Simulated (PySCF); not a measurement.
Isomers of C4H12OSi2.

All values: B3LYP/def2-SVPD (PySCF) at GFN2-xTB geometries, gas phase, one conformer each. Core orbitals are frozen in the response; Δα² is half the sum of the squared differences of the principal polarisabilities.

Question: Rank by dipole moment, highest first.
A. `[O:1]=[CH:2][CH2:3][CH2:4][SiH2:5][CH2:6][SiH3:7]` with O1–C2–C3–C4 21°, C2–C3–C4–Si5 -46°, C3–C4–Si5–C6 -41°, C4–Si5–C6–Si7 175°
B. `[CH3:1][SiH2:2][SiH2:3][CH2:4][CH2:5][CH:6]=[O:7]` with C1–Si2–Si3–C4 -177°, Si2–Si3–C4–C5 -172°, Si3–C4–C5–C6 70°, C4–C5–C6–O7 0°
C. `[CH3:1][C@H:2]([OH:3])[CH:4]1[SiH2:5][CH2:6][SiH2:7]1` with C1–C2–O3–H -64°, C1–C2–C4–Si5 178°
D. `[O:1]=[CH:2][CH2:3][CH2:4][CH2:5][SiH2:6][SiH3:7]` with O1–C2–C3–C4 -9°, C2–C3–C4–C5 -73°, C3–C4–C5–Si6 175°, C4–C5–Si6–Si7 -64°
E. `[CH3:1][SiH:2]([CH3:3])[SiH2:4][CH2:5][CH:6]=[O:7]` with C1–Si2–Si4–C5 -82°, Si2–Si4–C5–C6 64°, Si4–C5–C6–O7 -81°

Answer: A (3.72 D), D (2.96 D), B (2.42 D), E (2.19 D), C (1.55 D).

Question: Rank by HOMO–LUMO gap, lowest first.
A. `[O:1]=[CH:2][CH2:3][CH2:4][CH2:5][SiH2:6][SiH3:7]` with O1–C2–C3–C4 -9°, C2–C3–C4–C5 -73°, C3–C4–C5–Si6 175°, C4–C5–Si6–Si7 -64°
B. `[O:1]=[CH:2][CH2:3][CH2:4][SiH2:5][CH2:6][SiH3:7]` with O1–C2–C3–C4 21°, C2–C3–C4–Si5 -46°, C3–C4–Si5–C6 -41°, C4–Si5–C6–Si7 175°
C. `[CH3:1][C@H:2]([OH:3])[CH:4]1[SiH2:5][CH2:6][SiH2:7]1` with C1–C2–O3–H -64°, C1–C2–C4–Si5 178°

Answer: B (6.04 eV), A (6.23 eV), C (6.94 eV).

Question: Rank by polarisability anisotropy Δα, highest first.
A. `[CH3:1][SiH2:2][SiH2:3][CH2:4][CH2:5][CH:6]=[O:7]` with C1–Si2–Si3–C4 -177°, Si2–Si3–C4–C5 -172°, Si3–C4–C5–C6 70°, C4–C5–C6–O7 0°
B. `[CH3:1][C@H:2]([OH:3])[CH:4]1[SiH2:5][CH2:6][SiH2:7]1` with C1–C2–O3–H -64°, C1–C2–C4–Si5 178°
C. `[O:1]=[CH:2][CH2:3][CH2:4][SiH2:5][CH2:6][SiH3:7]` with O1–C2–C3–C4 21°, C2–C3–C4–Si5 -46°, C3–C4–Si5–C6 -41°, C4–Si5–C6–Si7 175°

Answer: A (5.82 Å³), C (4.42 Å³), B (3.83 Å³).

All values together:

```csv
SMILES,μ (D),HOMO (eV),LUMO (eV),α (Å³),Δα (Å³)
C[SiH](C)[SiH2]CC=O,2.19,-7.20,-1.15,16.14,3.93
C[SiH2][SiH2]CCC=O,2.42,-7.33,-1.09,16.22,5.82
C[C@H](O)C1[SiH2]C[SiH2]1,1.55,-7.37,-0.43,15.53,3.83
O=CCCC[SiH2][SiH3],2.96,-7.37,-1.14,16.17,4.44
O=CCC[SiH2]C[SiH3],3.72,-7.50,-1.46,15.60,4.42
```

Conformers: `[CH3:1][SiH:2]([CH3:3])[SiH2:4][CH2:5][CH:6]=[O:7]` with C1–Si2–Si4–C5 -82°, Si2–Si4–C5–C6 64°, Si4–C5–C6–O7 -81°; `[CH3:1][SiH2:2][SiH2:3][CH2:4][CH2:5][CH:6]=[O:7]` with C1–Si2–Si3–C4 -177°, Si2–Si3–C4–C5 -172°, Si3–C4–C5–C6 70°, C4–C5–C6–O7 0°; `[CH3:1][C@H:2]([OH:3])[CH:4]1[SiH2:5][CH2:6][SiH2:7]1` with C1–C2–O3–H -64°, C1–C2–C4–Si5 178°; `[O:1]=[CH:2][CH2:3][CH2:4][CH2:5][SiH2:6][SiH3:7]` with O1–C2–C3–C4 -9°, C2–C3–C4–C5 -73°, C3–C4–C5–Si6 175°, C4–C5–Si6–Si7 -64°; `[O:1]=[CH:2][CH2:3][CH2:4][SiH2:5][CH2:6][SiH3:7]` with O1–C2–C3–C4 21°, C2–C3–C4–Si5 -46°, C3–C4–Si5–C6 -41°, C4–Si5–C6–Si7 175°.

Time and hardware: 5 timed runs behind this (TDDFT B3LYP/def2-SVPD; inputs of 19 atoms) took 1.7 to 1.8 min of wall time each (median 1.7 min), on one thread of Arm Neoverse N1. The hosts were shared with other jobs.
